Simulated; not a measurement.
Values are calculated unless marked as measured or tabulated.
Valence configurations of the fermium ion Fm3+ (all share [Rn]). Level of theory: scalar-relativistic Kohn-Sham, PBE, spin-polarised, spherical densities, point nucleus; open shells are filled with parallel spins first (spin-orbit coupling, left out, can overturn this in heavy ions) (a radial shooting solver on a logarithmic mesh with Libxc functionals). Energies are relative to 5f11; eigenvalues in eV for spin up.

| valence | E (eV) | moment (Bohr magnetons) | e(5f) | e(6d) | e(7p) | e(7s) |
|---|---|---|---|---|---|---|
| 5f11 | 0.000 | 3 | -35.677 | - | - | - |
| 5f10.5 7s0.5 | 5.045 | 4 | -39.229 | - | - | -25.992 |
| 5f10.5 7p0.5 | 8.857 | 4 | -40.031 | - | -18.825 | - |
| 5f10 7s1 | 11.092 | 5 | -42.872 | - | - | -27.188 |
| 5f10 6d1 | 11.271 | 5 | -40.872 | -25.808 | - | - |
| 5f9 6d2 | 24.915 | 7 | -46.160 | -27.716 | - | - |
| 5f8 6d1 7p2 | 62.559 | 9 | -59.030 | -34.530 | -22.962 | - |
| 5f7 6d1 7p3 | 97.386 | 11 | -68.401 | -38.812 | -24.907 | - |
| 5f6 6d1 7p4 | 147.22 | 9 | -77.639 | -43.014 | -26.347 | - |
| 5f5 6d3 7p3 | 163.59 | 11 | -78.945 | -42.446 | -25.708 | - |

NIST lists [Rn] 5f11 as the ground configuration; this level of theory agrees among the configurations tried. The energies are those of spherical high-spin densities, not of single terms.

Cost: 10 timed runs behind this took 0.36 to 0.38 s of wall time each (median 0.38 s), on one thread (processor not recorded).
